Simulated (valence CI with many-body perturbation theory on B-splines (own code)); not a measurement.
# Lv XXXV: calculated level list

Calculated by configuration interaction combined with many-body perturbation theory (CI+MBPT): four valence electrons over a frozen Dirac-Fock core [Xe] 4f14 5d10, radial functions for each j: 7 s, 7 p, 7 d, 7 f, 4 g, 2 h, with the one-electron correlation potential Σ1 (screened to all orders), the two-electron term Σ2, the three-electron term Σ3, Breit, model QED; selected single and double excitations, second order for the rest, scaled by the run's own slope (own B-spline code, finite nucleus).

The last digits are not significant, and no measured levels were compared; by estimate large intervals hold to a few tenths of a per cent, small ones and those within an open d or f shell to about a per cent. The start configuration was taken from a lighter ion of the sequence.

Levels 91 to 135 of 193, with energies above the lowest level, (5f5/2^4) J=4. "Leading %" is the weight of the configuration and term that name the level; weights of strongly mixed levels are sums over their largest components and can fall short. In the jj column 3d3/2^4 stands for four electrons in 3d with j = 3/2. Lifetimes count E1, E2, E3, M1 and M2 decay at the calculated energies, and are blank where another channel may lead or the interval is too uncertain; long ones can be off by a factor of two.

```tsv
No.	Configuration	Term	J	E (cm⁻¹)	Leading %	g	Lifetime	Leading jj
91	5f4	3D	1	282120	56	0.723		5f5/2 5f7/2^3 (98 %)
92	5f4	3L	9	282470	73	1.081	64.9 μs	5f5/2 5f7/2^3 (100 %)
93	5f3 6s	5D°	1	282650	38	1.280	1.30 μs	5f5/2^2 5f7/2 6s (99 %)
94	5f4	3F	3	283100	40	1.189	35.5 μs	5f5/2 5f7/2^3 (97 %)
95	5f3 6s	3H°	6	285500	42	1.127	1.50 μs	5f5/2^2 5f7/2 6s (96 %)
96	5f3 6s	3H°	5	286310	34	1.028	1.23 μs	5f5/2^2 5f7/2 6s (95 %)
97	5f4	3F	2	287640	41	1.164	34.3 μs	5f5/2 5f7/2^3 (65 %)
98	5f3 6s	3G°	3	288330	47	1.045	672 ns	5f5/2^2 5f7/2 6s (98 %)
99	5f4	3H	6	292190	70	1.117	66.2 μs	5f5/2^2 5f7/2^2 (47 %)
100	5f4	3F	4	293260	28	1.129	15.7 μs	5f5/2^2 5f7/2^2 (61 %)
101	5f3 6s	1D°	2	294480	35	0.988	466 ns	5f5/2^2 5f7/2 6s (91 %)
102	5f3 6s	3D°	1	294530	65	0.767	268 ns	5f5/2^2 5f7/2 6s (95 %)
103	5f4	3I	7	295710	50	1.063		5f5/2 5f7/2^3 (98 %)
104	5f3 6s	1H°	5	298010	29	1.091	892 ns	5f5/2^2 5f7/2 6s (90 %)
105	5f4	3M	10	299340	54	1.051	66.1 μs	5f5/2 5f7/2^3 (97 %)
106	5f4	1G	4	300970	46	1.065	38.2 μs	5f5/2 5f7/2^3 (89 %)
107	5f3 6s	3H°	4	302930	44	0.951	722 ns	5f5/2^2 5f7/2 6s (94 %)
108	5f4	3H	5	303490	35	1.124		5f5/2 5f7/2^3 (89 %)
109	5f4	3G	3	303990	43	0.935	20.4 μs	5f5/2 5f7/2^3 (92 %)
110	5f4	3H	6	306810	26	1.062	39.9 μs	5f5/2 5f7/2^3 (93 %)
111	5f4	1D	2	308050	53	0.982	26.5 μs	5f5/2 5f7/2^3 (86 %)
112	5f4	3G	5	308710	52	1.095		5f5/2 5f7/2^3 (90 %)
113	5f4	1I	6	310810	43	1.074	44.8 μs	5f5/2 5f7/2^3 (85 %)
114	5f4	1G	4	313800	36	1.059	22.9 μs	5f5/2 5f7/2^3 (80 %)
115	5f4	3F	3	314240	40	1.153	29.8 μs	5f5/2 5f7/2^3 (94 %)
116	5f4	3K	8	321030	49	1.058	58.3 μs	5f5/2 5f7/2^3 (98 %)
117	5f3 6s	5I°	7	326110	57	1.114	6.13 μs	5f5/2 5f7/2^2 6s (90 %)
118	5f4	3I	7	327100	57	1.084		5f5/2 5f7/2^3 (98 %)
119	5f4	3P	2	327220	34	1.161	21.1 μs	5f5/2^2 5f7/2^2 (64 %)
120	5f4	3H	4	331710	42	0.981	18.9 μs	5f5/2 5f7/2^3 (70 %)
121	5f3 6s	5D°	4	333490	52	1.350	1.77 μs	5f5/2^2 5f7/2 6s (69 %)
122	5f3 6s	3I°	6	334580	37	1.028	3.26 μs	5f5/2 5f7/2^2 6s (95 %)
123	5f4	3F	2	338090	47	1.023	15.8 μs	5f5/2 5f7/2^3 (87 %)
124	5f4	3D	1	338150	50	0.989	7.83 μs	5f5/2 5f7/2^3 (92 %)
125	5f4	1F	3	340700	53	1.054	27.2 μs	5f5/2 5f7/2^3 (94 %)
126	5f4	3G	5	340800	45	1.081	11.1 μs	5f5/2 5f7/2^3 (91 %)
127	5f3 6s	3H°	5	341320	42	1.159	1.28 μs	5f5/2 5f7/2^2 6s (96 %)
128	5f4	3P	0	343520	68		34.4 μs	5f5/2^2 5f7/2^2 (48 %)
129	5f3 6s	5F°	4	344580	31	1.128	1.88 μs	5f5/2 5f7/2^2 6s (92 %)
130	5f3 6s	5I°	8	344960	50	1.133	1.54 μs	5f5/2 5f7/2^2 6s (84 %)
131	5f3 6s	3H°	6	349160	44	1.137	1.08 μs	5f5/2 5f7/2^2 6s (97 %)
132	5f3 6s	3G°	3	349430	27	1.059	755 ns	5f5/2^2 5f7/2 6s (66 %)
133	5f3 6s	5S°	2	349710	34	1.444	1.84 μs	5f5/2 5f7/2^2 6s (95 %)
134	5f2 6s2	3H	4	351260	59	0.867	4.17 μs	5f5/2^2 6s^2 (78 %)
135	5f3 6s	3D°	3	352180	30	1.125	856 ns	5f5/2 5f7/2^2 6s (79 %)
```

Where two levels of one J and parity lie close, their mixing, g and order are uncertain.

Cost: the calculation behind this took 3.5 min of wall time on one thread of Intel Xeon at 2.3 GHz. The host was shared, so the time is rough.
